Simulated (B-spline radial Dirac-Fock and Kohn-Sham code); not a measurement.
Compton profile of Rn⁷⁹⁺

System: Rn⁷⁹⁺ in the configuration 1s2 2s2 2p3.

These are calculated numbers from a radial atomic solver; the model is the impulse approximation on configuration-average Dirac-Fock orbitals. pz is in atomic units of momentum; subshell profiles are per electron, for a selection of subshells; open shells are spread over both j values by their weights.

```
 pz   J total  J 1s1/2   J 2s1/2   J 2p3/2
  7    0.1093  0.00808    0.0241    0.0157
 10    0.1009  0.00795    0.0204    0.0154
 15   0.08386  0.00764    0.0137    0.0142
 20   0.06644  0.00724   0.00804    0.0122
 30   0.03936  0.00624   0.00217   0.00737
 40   0.02403  0.00516  0.000842   0.00373
 60   0.01090  0.00323  0.000711  0.000826
100  0.003157  0.00114  0.000298  5.72e-05
```

Question: What is the peak value J(0), and which subshell contributes most to it?

Answer: J(0) = 0.1184. The 2s1/2 subshell gives the largest part, 48 %.

Mean momentum ⟨p⟩ by subshell (a.u.): 1s1/2 98.5, 2s1/2 36.3, 2p1/2 47.0, 2p3/2 39.6.
